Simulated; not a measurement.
The gradient vanishes at this geometry of CoH3 (point group C2v), reached from a start meant as the trigonal planar trihydride. Two hydrogens paired up on the way, so the structure is a cobalt hydride with a side-on dihydrogen ligand, HCo(H2).

```xyz
4

Co     0.4126    -0.0104     0.0018
H      1.9710    -0.0496     0.0089
H     -1.1813     0.4433    -0.0021
H     -1.2023    -0.3832    -0.0085
```
Charge 0, spin multiplicity 3.

Q: Is this stationary point a minimum or a saddle point for r2SCANh/def2-TZVP, unrestricted? Give the evidence from the Hessian.

A: Minimum. Vibrational wavenumbers (cm⁻¹): 497, 580, 1012, 1526, 1809, 3185. No other multiplicity that converged ends lower. At this point <S²> = 2.03.
